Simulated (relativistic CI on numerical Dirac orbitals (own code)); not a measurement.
**Energy levels of Hs IV**

Calculated at this level of theory: Dirac-Coulomb-Breit CI, orbitals from a KLI potential per configuration, model QED, valence Slater integrals scaled by 0.85, P86 correlation energy added to each configuration (own radial code, finite nucleus).

Configurations in the expansion (outside the closed core [Rn] 5f14): 6d4 7s, 6d5, 6d3 7s2, 6d4 7p, 6d2 7s2 7p, 6d3 7s 7p, 6d4 7d, 6d3 7s 6f, 6d4 7f, 6d4 8s, 6d2 7s2 6f, 6d3 7s 8s, 6d4 6f, 6d4 8p, 6d3 7s 7d, 6d3 7s 8p, 6d2 7s2 7f, 6d3 7p 7d, 6d4 9s, 6d3 7s 9s, 6d4 8d, 6d3 7s 8d, 6d4 9p, 6d3 7s 7f, 6d2 7s 7p 7d, 6d3 7s 9p, 6d2 7s 7p2, 6d 7s2 7p2, 6d2 7p3, 6d 7s 7p3, 6d2 7p2 7d, 6d 7s 6f 7p2, 6d3 7p2, 6d2 6f 7p2. Double excitations out of closed p, d and f shells are left out; levels of such configurations are missing from the list, as are those of other unlisted configurations, and high levels can miss mixing partners.

| No. | Configuration | Term | J | E (eV) | % | Next component (%) | Landé g |
| --- | --- | --- | --- | --- | --- | --- | --- |
| 1 | 6d4(5D) 7s | 6D | 1/2 | 0.0000 | 45 | 39 4P | 2.822 |
| 2 | 6d5 | 6S | 5/2 | 0.3402 | 47 | 29 4P | 1.695 |
| 3 | 6d4(5D) 7s | 6D | 3/2 | 0.9703 | 69 | 22 4P | 1.801 |
| 4 | 6d5 | 2F | 5/2 | 1.6326 | 26 | 23 6S | 1.146 |
| 5 | 6d4(5D) 7s | 6D | 5/2 | 1.6886 | 78 | 5 4D | 1.574 |
| 6 | 6d5 | 4D | 3/2 | 2.0097 | 20 | 20 4P | 1.275 |
| 7 | 6d4(5D) 7s | 6D | 7/2 | 2.0688 | 65 | 16 4F | 1.463 |
| 8 | 6d4(5D) 7s | 6D | 1/2 | 2.0832 | 33 | 15 4D | 1.910 |
| 9 | 6d4(5D) 7s | 6D | 9/2 | 2.2799 | 45 | 32 4F | 1.388 |
| 10 | 6d5 | 4D | 5/2 | 2.5238 | 31 | 13 6d4 7s 4D | 1.233 |
| 11 | 6d5 | 4G | 7/2 | 2.5345 | 38 | 19 2F | 1.136 |
| 12 | 6d3 7s2 | 4F | 3/2 | 2.7288 | 24 | 15 2D | 0.779 |
| 13 | 6d4(3H) 7s | 4H | 7/2 | 2.9250 | 22 | 15 2G | 1.034 |
| 14 | 6d5 | 4G | 11/2 | 2.9612 | 57 | 27 2H | 1.186 |
| 15 | 6d5 | 4G | 9/2 | 3.0322 | 55 | 12 4F | 1.159 |
| 16 | 6d5 | 2D | 5/2 | 3.1053 | 21 | 17 6d4 7s 2D | 1.239 |
| 17 | 6d4(5D) 7s | 4D | 1/2 | 3.1586 | 34 | 20 6d5 4P | 1.235 |
| 18 | 6d5 | 4P | 3/2 | 3.3256 | 18 | 17 6d4 7s 4F | 1.101 |
| 19 | 6d4(3F) 7s | 4F | 5/2 | 3.6419 | 27 | 20 6d3 7s2 4F | 1.161 |
| 20 | 6d4(5D) 7s | 6D | 9/2 | 3.6581 | 31 | 25 4H | 1.204 |
| 21 | 6d5 | 4D | 7/2 | 3.6741 | 27 | 11 6d4 7s 2G | 1.188 |
| 22 | 6d5 | 4D | 1/2 | 3.7001 | 37 | 18 6d4 7s 2P | 1.060 |
| 23 | 6d4(3G) 7s | 4G | 5/2 | 3.8846 | 20 | 15 6d5 2F | 0.920 |
| 24 | 6d5 | 4D | 3/2 | 3.9620 | 18 | 18 6d4 7s 4P | 1.101 |
| 25 | 6d5 | 2G | 7/2 | 3.9837 | 22 | 20 2F | 1.081 |
| 26 | 6d5 | 4G | 7/2 | 4.1321 | 20 | 18 6d4 7s 4H | 1.032 |
| 27 | 6d4(3H) 7s | 4H | 11/2 | 4.2372 | 30 | 28 6d5 2I | 1.105 |
| 28 | 6d4(3G) 7s | 4G | 5/2 | 4.4494 | 27 | 14 6d5 4G | 0.851 |
| 29 | 6d5 | 2G | 7/2 | 4.4768 | 20 | 17 6d4 7s 4F | 1.083 |
| 30 | 6d4(3H) 7s | 4H | 9/2 | 4.5373 | 28 | 16 6d5 2G | 1.132 |

Energies count from the lowest computed level. Percentages are summed over parent terms; the parents shown are those of the largest component, closed shells are left out there.

The mean weight of the leading LS term, summed over parents, in these 30 levels is 35 %, and that of the leading jj configuration (from the same eigenvectors) 47 %, so jj coupling describes them better and the LS labels are nominal.

For a near-neutral ion this model can misplace configurations by up to about 10,000 cm⁻¹ (more where the count of f electrons changes) and terms by 10 to 25 % of their spread. Rates follow the energies as ν³ (E1, M1) or ν⁵ (E2), so they and the lifetimes can be off by large factors. The fine structure of a lone outer electron comes out too small, for d and f at times inverted, and misplaced configurations move strength between like terms.

LS names give the leading component of a level, which can be under half, so a name can repeat, a term be missing and a line seem to break the LS rules.

The calculation behind this took 22 s of wall time on one thread of Intel Xeon Platinum 8259CL (Skylake/Cascade Lake). The host was shared with other jobs.
